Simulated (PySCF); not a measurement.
# Spin-rotation constants: SMILES CCB(Cl)Cl, C2H5BCl2

Geometry (Å), atoms numbered from 1 in this order:
```xyz
10

B     0.6003    1.1350    0.5750
Cl    2.3181    1.1541    0.5630
Cl   -0.2294    2.6360    0.5022
C    -0.1975   -0.2418    0.5864
C    -0.3751   -0.7889   -0.8435
H    -1.1887   -0.1239    1.0276
H     0.3315   -0.9980    1.1695
H    -0.9181   -1.7297   -0.8168
H    -0.9332   -0.0839   -1.4543
H     0.5921   -0.9588   -1.3091
```

Theory: GIAO KT1/def2-SVP magnetisability, rotational g tensor and spin-rotation constants, non-relativistic, gas phase (PySCF 2.14.0). Geometry: GFN2-xTB.

Give the nuclear spin-rotation constants along the inertial axes (H = +C I·J) beside the isotropic shieldings.

Rotational constants 2.9639, 2.5925, 1.5143 GHz. A star marks the isotopologue with that one atom substituted, in its own axes.
| atom | isotope | Caa (kHz) | Cbb (kHz) | Ccc (kHz) | mean (kHz) | σ (ppm) |
| --- | --- | --- | --- | --- | --- | --- |
| B1 | 11B | 0.850 | 0.995 | 0.281 | 0.709 | 55.5 |
| Cl2 | 35Cl | 1.069 | 0.707 | 0.214 | 0.663 | 710.3 |
| Cl3 | 35Cl | 0.941 | 0.831 | 0.222 | 0.664 | 704.8 |
| H6 | 1H | -0.319 | -0.021 | -0.124 | -0.155 | 30.4 |
| H7 | 1H | -0.275 | -0.104 | -0.100 | -0.159 | 30.4 |
| H8 | 1H | 0.041 | -0.291 | -0.155 | -0.135 | 30.6 |
| H9 | 1H | -0.304 | -0.105 | -0.097 | -0.169 | 30.9 |
| H10 | 1H | -0.323 | -0.044 | -0.122 | -0.163 | 30.9 |
| C4 | 13C* | 0.390 | 0.369 | 0.203 | 0.320 | 172.0 |
| C5 | 13C* | 0.354 | 0.297 | 0.172 | 0.275 | 184.3 |

For the geometry as given, no vibrational averaging.

Cost: the PySCF run behind this (10 atoms in its input) took 9.8 s of wall time on one thread of Arm Neoverse V1, with a peak memory of 0.43 GiB. The host was shared with other jobs.
